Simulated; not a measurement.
Species: Pa II. Configuration: [Rn] 5f2 7s2.

Method: scalar-relativistic Kohn-Sham, LDA (Slater exchange, VWN5 correlation), spin-polarised, spherical densities, point nucleus; open shells are filled with parallel spins first (spin-orbit coupling, left out, can overturn this in heavy ions); hard spherical wall at 3.5 bohr; computed with a radial shooting solver on a logarithmic mesh with Libxc functionals.

Energy parts (eV):
| part | energy |
|---|---|
| total | -739880.90 |
| kinetic | 867403.58 |
| electron-nucleus | -1871668.37 |
| Hartree | 276623.09 |
| exchange-correlation | -12239.20 |

Orbitals (lengths in bohr, moments of r in powers of bohr; <r^-3> diverges for s and p1/2):
| orbital | occ. | eigenvalue (eV) | <r> | <r^-3> | <r^2> | <1/r> |
|---|---|---|---|---|---|---|
| 1s up | 1 | -112962.9 | 0.01387 | - | 0.0002697 | 120.6 |
| 1s down | 1 | -112962.9 | 0.01387 | - | 0.0002697 | 120.6 |
| 2s up | 1 | -21028.07 | 0.05825 | - | 0.004038 | 28.39 |
| 2s down | 1 | -21028.06 | 0.05825 | - | 0.004037 | 28.39 |
| 2p up | 3 | -17529.50 | 0.05414 | 45350 | 0.003593 | 23.81 |
| 2p down | 3 | -17529.50 | 0.05414 | 45350 | 0.003593 | 23.81 |
| 3s up | 1 | -5282.995 | 0.1503 | - | 0.02587 | 10.47 |
| 3s down | 1 | -5282.845 | 0.1503 | - | 0.02587 | 10.47 |
| 3p up | 3 | -4309.700 | 0.1543 | 10950 | 0.02765 | 9.177 |
| 3p down | 3 | -4309.546 | 0.1543 | 10950 | 0.02765 | 9.177 |
| 3d up | 5 | -3452.472 | 0.1403 | 1229 | 0.02300 | 8.528 |
| 3d down | 5 | -3452.350 | 0.1403 | 1229 | 0.02300 | 8.529 |
| 4s up | 1 | -1330.089 | 0.3260 | - | 0.1199 | 4.564 |
| 4s down | 1 | -1329.974 | 0.3260 | - | 0.1199 | 4.563 |
| 4p up | 3 | -1012.152 | 0.3509 | 2862 | 0.1398 | 4.020 |
| 4p down | 3 | -1012.047 | 0.3509 | 2862 | 0.1398 | 4.020 |
| 4d up | 5 | -688.0552 | 0.3645 | 291.8 | 0.1529 | 3.632 |
| 4d down | 5 | -687.9416 | 0.3645 | 291.8 | 0.1529 | 3.632 |
| 4f up | 7 | -342.4891 | 0.3625 | 64.71 | 0.1541 | 3.286 |
| 4f down | 7 | -342.3274 | 0.3624 | 64.72 | 0.1540 | 3.286 |
| 5s up | 1 | -288.7895 | 0.6823 | - | 0.5204 | 2.047 |
| 5s down | 1 | -288.2429 | 0.6818 | - | 0.5196 | 2.049 |
| 5p up | 3 | -191.2107 | 0.7697 | 665.9 | 0.6652 | 1.764 |
| 5p down | 3 | -190.4919 | 0.7689 | 668.1 | 0.6637 | 1.766 |
| 5d up | 5 | -87.9820 | 0.9128 | 54.15 | 0.9477 | 1.449 |
| 5d down | 5 | -87.0638 | 0.9115 | 54.41 | 0.9452 | 1.452 |
| 5f up | 2 | 1.6326 | 1.439 | 4.886 | 2.403 | 0.8929 |
| 5f down | 0 | 2.6411 | 1.445 | 4.863 | 2.426 | 0.8901 |
| 6s up | 1 | -42.8894 | 1.514 | - | 2.545 | 0.8638 |
| 6s down | 1 | -41.8463 | 1.518 | - | 2.557 | 0.8614 |
| 6p up | 3 | -19.5491 | 1.775 | 112.7 | 3.461 | 0.7154 |
| 6p down | 3 | -18.6788 | 1.781 | 111.1 | 3.483 | 0.7120 |
| 6d up | 0 | 6.0300 | 2.066 | 9.741 | 4.625 | 0.6046 |
| 6d down | 0 | 6.6655 | 2.072 | 9.591 | 4.648 | 0.6017 |
| 6f up | 0 | 38.6317 | 2.067 | 4.119 | 4.946 | 0.6946 |
| 6f down | 0 | 39.1724 | 2.064 | 4.158 | 4.939 | 0.6973 |
| 7s up | 1 | 16.8623 | 2.202 | - | 5.371 | 0.6213 |
| 7s down | 1 | 17.3967 | 2.203 | - | 5.375 | 0.6217 |
| 7p up | 0 | 34.7821 | 2.165 | 125.4 | 5.305 | 0.6527 |
| 7p down | 0 | 35.3523 | 2.163 | 125.7 | 5.298 | 0.6536 |

The highest occupied level is 7s down at 17.397 eV. The configuration is held as typed, so some empty levels lie below it. Spin moment in Bohr magnetons: 2. The density falls to 0.001 e/bohr^3 at r = 3.35 bohr. Summed over all electrons, <r^2> = 61.22 bohr^2, which gives a Langevin (diamagnetic) susceptibility term of -48.5 x 10^-6 cm^3/mol.

Timing: the calculation behind this took 0.46 s on one thread (processor not recorded).
